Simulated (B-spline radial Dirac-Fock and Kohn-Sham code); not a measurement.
# Run log: Ac

ΔSCF core binding energies without Breit or QED terms, calculated with a B-spline atomic structure program. Keys: rel is the Hamiltonian (dirac, or spin-free x2c and nr, where L3 and M5 stand for the whole 2p and 3d shells), method is hf or an exchange,correlation pair (spin-unpolarised, also for the hole states), nuc the nuclear model, radius_factor scales its radius, rmax is the box in bohr, h the logarithmic mesh step, order the B-spline order, points the quadrature points per cell, c_factor scales the speed of light, and damp, ndamp, maxit and tol steer the iteration. The run stops when the commutator error falls below 10·tol·max(1, Z/10), or the numerical noise floor, and the energy has settled to about 1e-8 Ha; the virial ratio is −V/T.

Input (task.json):

```json
{"items": [{"Z": 89, "q": 0, "cfg": [[1, 0, 2], [2, 0, 2], [2, 1, 6], [3, 0, 2], [3, 1, 6], [3, 2, 10], [4, 0, 2], [4, 1, 6], [4, 2, 10], [4, 3, 14], [5, 0, 2], [5, 1, 6], [5, 2, 10], [6, 0, 2], [6, 1, 6], [6, 2, 1], [7, 0, 2]], "A": 227, "rrms": 5.6697, "do": "settings", "holes": ["K", "L3", "M5"],
  "settings": [{"rel": "dirac", "method": "hf", "nuc": "fermi", "radius_factor": 2.0, "rmax": 25.0, "h": 0.3, "order": 7, "points": 10, "c_factor": 1.0, "maxit": 60, "damp": 0.5, "ndamp": 3, "tol": 1e-08}]}]}
```

Command: `python xray2_run.py task.json out`

Ground-state iterations:

```
iter   energy (Ha)        error
   1   -25737.70548871  3.07e+00
   2   -25739.33406040  1.53e-01
   3   -25739.47518794  5.72e-02
   4   -25739.49069091  2.43e-02
   5   -25739.49314133  4.37e-03
   6   -25739.49341263  9.12e-04
   7   -25739.49343130  2.52e-04
   8   -25739.49343481  5.74e-05
   9   -25739.49343502  1.98e-05
  10   -25739.49343506  5.50e-06
  11   -25739.49343506  5.13e-07
```

The ground state converged in 11 iterations, with total energy -25739.49344 Ha, virial ratio 1.83519 and highest orbital energy -4.71 eV. ΔSCF binding energies: K (1s) 107170.3 eV, L3 (2p3/2) 15930.7 eV, M5 (3d5/2) 3233.4 eV.
